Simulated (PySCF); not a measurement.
# Correlation energy of Cm(79+) (curium, charge +79)

[Ne] 3s2 3p5, 2P determinant. Computed with PySCF 2.14 in an even-tempered Gaussian basis (16 s from 28 bohr⁻², ratio 2.5; 10 p from 37 bohr⁻², ratio 2.5; 4 d from 140 bohr⁻², ratio 2.7; 4 f from 220 bohr⁻², ratio 2.7), with the non-relativistic Hamiltonian (point nucleus). Frozen: 1s2; 15 electrons correlated; the 17 highest virtual orbitals of each spin left out.

```tsv
level	correlation energy (mhartree)
CCSD	-634.22
(T)	-0.65
CCSD(T)	-634.87
```

Diagnostics: T1 = 0.00029, D1 = 0.0015, largest double amplitude 0.018.

A non-relativistic calculation at this Z misses sizeable relativistic shifts. Spin-orbit coupling, absent here, splits the open shell strongly.

Cost of the coupled-cluster step: about 40 core-seconds, for 15 correlated electrons.

At this charge a non-relativistic calculation is a model, useful for the Z dependence of the correlation energy.
